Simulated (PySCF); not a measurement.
Computed with TPSSh-D3(BJ)/def2-TZVP // r2SCAN-D4/def2-SVP (PySCF). All species are isolated molecules in the gas phase. One relaxed conformer stands for a flexible species; it need not be the lowest. 

Reference species: [Hf(OCH3)3(Cl)] (neutral, multiplicity 1).

- HOMO–LUMO gap = 6.97 eV
- LUMO = -0.19 eV
- coordination number = 4
- charge on the central atom (Mulliken) = 1.45 e

Changed species: [Hf(OCH3)3(F)] (Y = F; the reference has Y = Cl).

### Question
Give the shifts of the HOMO–LUMO gap, LUMO, coordination number and charge on the central atom (Mulliken).

### Answer
the HOMO–LUMO gap drops by 0.15 eV, to 6.82 eV; the LUMO is nearly the same; the coordination number stays essentially unchanged; the charge on the central atom (Mulliken) goes up by 0.10 e, to 1.55 e.
